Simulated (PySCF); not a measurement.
From one molecule to another.

First species: C9H9FN2.
Atom-mapped SMILES: `[F:1][c:2]1[cH:3][cH:4][cH:5][cH:6][c:7]1[N:8]1[CH2:9][CH2:10][CH:11]=[N:12]1` (hydrogens: H13 on C3; H14 on C4; H15 on C5; H16 on C6; H17, H18 on C9; H19, H20 on C10; H21 on C11)

Cartesian coordinates in Å at the GFN2-xTB level; atoms count from 1:
```
atom  x, y, z in Å
F1    -0.8751   -1.3680    1.7234
C2    -1.3816   -0.5726    0.7395
C3    -2.7548   -0.4784    0.6475
C4    -3.3291    0.3138   -0.3304
C5    -2.5082    1.0047   -1.2083
C6    -1.1369    0.9073   -1.1127
C7    -0.5283    0.1127   -0.1314
N8     0.8387    0.0434   -0.0688
C9     1.6366   -0.7336    0.8878
C10    3.0777   -0.4167    0.4680
C11    2.8368    0.5142   -0.6934
N12    1.6072    0.7246   -0.9348
H13   -3.3571   -1.0328    1.3500
H14   -4.4024    0.3888   -0.4037
H15   -2.9420    1.6268   -1.9764
H16   -0.4928    1.4416   -1.7918
H17    1.3977   -1.7958    0.7979
H18    1.4157   -0.4105    1.9078
H19    3.6495    0.0763    1.2559
H20    3.6326   -1.3025    0.1546
H21    3.6067    0.9737   -1.2812
```

Second species: C5H5OP3.
SMILES: `CC(=O)c1pcpcp1`

Levels: PBE0/pcSseg-1 for HOMO energy, LUMO energy and HOMO–LUMO gap. Geometries: GFN2-xTB. Each species is one conformer at its optimised geometry, gas phase, non-relativistic unless stated. Electronic properties by PySCF.

Dipoles, sizes and rotational constants follow the conformer. The torsions of the flexible species, by atom-mapped SMILES:
- `[CH3:1][C:2](=[O:3])[c:4]1[p:5][cH:6][p:7][cH:8][p:9]1`: C1–C2–C4–P5 5°

The conformers of `Fc1ccccc1N1CCC=N1` aren't listed.

```json
{"property": "HOMO energy", "column X": "-7.29 eV", "column Y": "-5.53 eV"}
{"property": "LUMO energy", "column X": "-3.24 eV", "column Y": "-0.47 eV"}
{"property": "HOMO–LUMO gap", "column X": "4.05 eV", "column Y": "5.06 eV"}
```

Which column belongs to which species?

Column X is the second species and column Y the first. The first has 21 atoms and 86 electrons, the second 14 and 88.

How does each property change from the first species to the second?

HOMO energy -1.76 eV; LUMO energy -2.77 eV; HOMO–LUMO gap -1.01 eV.

Timing: of two timed runs behind this (PBE0/pcSseg-1 NMR shielding; inputs of 14 to 21 atoms), the shorter took 38 s of wall time and the longer 1.7 min, on one thread of Arm Neoverse V1 (where recorded). Some hosts were shared, so the times are rough.
